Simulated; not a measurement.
Task: Bk LXXX, 18 electrons, occupied as [Ar] (the NIST ground configuration). Calculated with a radial shooting solver on a logarithmic mesh with Libxc functionals: Dirac Kohn-Sham, exchange-only PBE, spin-unpolarised, spherical densities, finite nucleus; Fermi nuclear charge, rms radius 5.82 fm (estimated from 0.836 A^(1/3) + 0.57 fm).

Spin-orbit splittings of the eigenvalues, e(l+1/2) - e(l-1/2), with zeta = 2 splitting/(2l+1) and mean radii in bohr:

| shell | occ. | splitting (eV) | zeta (eV) | <r> j=l-1/2 | <r> j=l+1/2 |
|---|---|---|---|---|---|
| 2p | 6 | ? | ? | 0.04145 | 0.05212 |
| 3p | 6 | 1356 | 904.1 | 0.1195 | 0.1359 |

Estimate the 2p splitting.

Result: 5071 eV (zeta = 3381 eV).

Time and hardware: the calculation behind this took 0.05 s on one thread (processor not recorded).
